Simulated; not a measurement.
# Abstraction of H: CH5AsO + Si(CH2)F3 → CH4AsO + Si(CH3)F3

Species: CH5AsO `CO[AsH2]`, singlet; Si(CH2)F3, doublet; CH4AsO `CO[AsH]`, doublet; Si(CH3)F3 (methyltrifluorosilane), singlet. A radical takes H: the energy is the difference in strength between the As–H bond broken and the C–H bond made.

Shapes, held fixed at every level: PBE0-D4/def2-TZVP. Flexible molecules stand in one conformer, not always the lowest. Programs: an electronic-structure code. Electronic energies: no zero-point or thermal term.

```csv
level,kind,ΔE (kJ/mol),less CCSD(T)/def2-TZVPP
HF/def2-TZVPP,Hartree–Fock,-115.8,+22.3
PBE-D4/def2-TZVPP,GGA,-147.2,-9.1
r2SCAN-D4/def2-TZVPP,meta-GGA,-135.2,+2.9
BHLYP-D4/def2-TZVPP,global hybrid,-135.5,+2.6
wB97M-V/def2-TZVPP,range-separated hybrid,-147.3,-9.2
CCSD/def2-SVP,coupled cluster or CI,-139.1,-1.0
CCSD/def2-TZVPP,coupled cluster or CI,-135.1,+3.0
CCSD(T)/def2-TZVPP,coupled cluster or CI,-138.1,0.0
```

The highest level, CCSD(T)/def2-TZVPP, gives ΔE = -138.1 kJ/mol; the levels span -147.3 to -115.8. The column of differences is taken from that level and isn't an error. No measured value is set beside it here. Open shells run unrestricted. Relativity is left out for As. Outer-core shells of As are correlated, in sets that cover them unevenly.

Timing: 27 timed runs behind this (inputs of 7 to 8 atoms) took 1.6 s to 4.5 min of wall time each (median 6 s), on 2 to 4 threads of Arm Neoverse V1 (where recorded), plus one NVIDIA H100 GPU for one of the runs. Some hosts and some GPUs were shared with other jobs. The program was a development build.
